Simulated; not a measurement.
Task: These are the eigenvalues of the occupied orbitals of an atom or ion with whole-number occupations (eV). Calculated with a radial shooting solver on a logarithmic mesh with Libxc functionals: scalar-relativistic Kohn-Sham, PBE, spin-unpolarised, spherical densities, finite nucleus; Fermi nuclear charge, rms radius of each element as measured or else 0.836 A^(1/3) + 0.57 fm.

| orbital | eigenvalue |
|---|---|
| 1s | -104120.1 |
| 2s | -19137.31 |
| 2p | -16133.93 |
| 3s | -4747.386 |
| 3p | -3903.133 |
| 3d | -3117.903 |
| 4s | -1164.671 |
| 4p | -888.2800 |
| 4d | -592.3675 |
| 4f | -272.5500 |
| 5s | -242.1704 |
| 5p | -159.6477 |
| 5d | -69.2236 |
| 6s | -34.9211 |
| 6p | -16.5896 |
| 7s | -3.2795 |

Which element is it, and in what charge state? The configuration may be excited.

Result: Z = 88, radium, charge 0: Ra in [Rn] 7s2. The list shows which subshells hold electrons but not how many an open one holds; the 1s level, -3826.3 hartree, gives Z - s = 87.5 by -(Z - s)^2/2, which with screening and relativity narrows Z to a few neighbours, and the depths of the outer levels then fix element, charge and occupations together.

The run behind this took 10 s of wall time on one thread (processor not recorded).
